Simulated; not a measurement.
Results of a calculation; reference values are marked as such.
All-electron atom: the radium ion Ra+ in [Xe] 4f14 5d10 6p6 7s1 7p2 (not the ground configuration).

Level of theory: Dirac Kohn-Sham, PBE, spin-unpolarised, spherical densities, finite nucleus; open shells are shared between the two j in proportion to 2j + 1; Fermi nuclear charge, rms radius 5.7211 fm (a radial shooting solver on a logarithmic mesh with Libxc functionals).

Energy parts (Ry):
| part | energy |
|---|---|
| total | -50071.1767 |
| kinetic | 59910.2719 |
| electron-nucleus | -127875.5926 |
| Hartree | 18775.5696 |
| exchange-correlation | -881.4256 |

Orbitals (lengths in bohr, moments of r in powers of bohr; <r^-3> diverges for s and p1/2):
orbital,occ.,eigenvalue (Ry),<r^-3>
1s1/2,2,-7638.033,-
2s1/2,2,-1403.592,-
2p1/2,2,-1352.522,-
2p3/2,4,-1126.515,30080
3s1/2,2,-349.2247,-
3p1/2,2,-325.8115,-
3p3/2,4,-274.3676,7319
3d3/2,4,-236.3038,1296
3d5/2,6,-225.6341,1022
4s1/2,2,-86.77483,-
4p1/2,2,-76.33169,-
4p3/2,4,-63.23471,1879
4d3/2,4,-46.32620,308.3
4d5/2,6,-43.89263,237.0
4f5/2,6,-21.76267,56.32
4f7/2,8,-21.15749,52.99
5s1/2,2,-19.18348,-
5p1/2,2,-15.29153,-
5p3/2,4,-12.41150,411.0
5d3/2,4,-6.73071,53.37
5d5/2,6,-6.31678,40.50
6s1/2,0,-3.77621,-
6p1/2,2,-2.67397,-
6p3/2,4,-2.18119,69.55
6d3/2,0,-0.88186,5.928
6d5/2,0,-0.83627,4.463
7s1/2,1,-0.84439,-
7p1/2,0.666667,-0.58864,-
7p3/2,1.33333,-0.51058,11.27

The highest occupied level is 7p3/2 at -6.947 eV. The configuration is held as typed, so some empty levels lie below it. The density falls to 0.001 e/bohr^3 at r = 5.78 bohr.

Run time: the run behind this took 0.25 s of wall time on one thread (processor not recorded).
